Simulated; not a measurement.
Program: an electronic-structure code. Geometries: PBE0-D4/def2-TZVP. ΔE: electronic, gas phase. CCSD(T)/CBS adds triple-zeta CCSD(T) − MP2 to the extrapolated MP2 energy (def2 sets, frozen cores). This one scheme is used for every species. DFT in def2-TZVPP. Each species was taken in one conformer, which may not be the lowest.

`BN([SiH2]C)[SiH](C)C` + H₂ → `C[SiH3]` + `BN[SiH](C)C`  (hydrogenolysis of the Si–N bond)

```
          level  ΔE (eV)
      revPBE-D4     0.33
     r2SCANh-D4     0.28
   MP2/def2-SVP     0.23
CCSD/def2-TZVPP     0.23
```

**Question.** What does CCSD(T)/CBS give? (Estimate.)

**Answer.** The calculation gave: +0.33 eV. The listed levels differ from it by 0.00, -0.05, -0.10, -0.10 eV.

Largest T1 diagnostic among the species: 0.011.

From BLYP to BHLYP (50 % exact exchange), in def2-TZVPP and without D4, ΔE moves by +0.07 eV. The D4 term adds +0.25 eV with B3LYP and +0.14 eV with PBE0; it sums over pairs of atoms, weighted by their polarisabilities, and B3LYP, whose exchange is more repulsive, gets the larger term.

B3LYP here is the variant with VWN-RPA as its local correlation; programs differ in this.

CCSD(T)/CBS has its own doubt, a few kJ/mol and more with outer-core shells, so smaller differences from it don't rank the levels.

Wall times of runs on species here: PBE0-D4/def2-TZVP vibrational analysis (3 runs), 0.15 s to 3.4 min each. They ran on 2 to 4 threads of Arm Neoverse V2 (where recorded). Some shared hosts; development build.
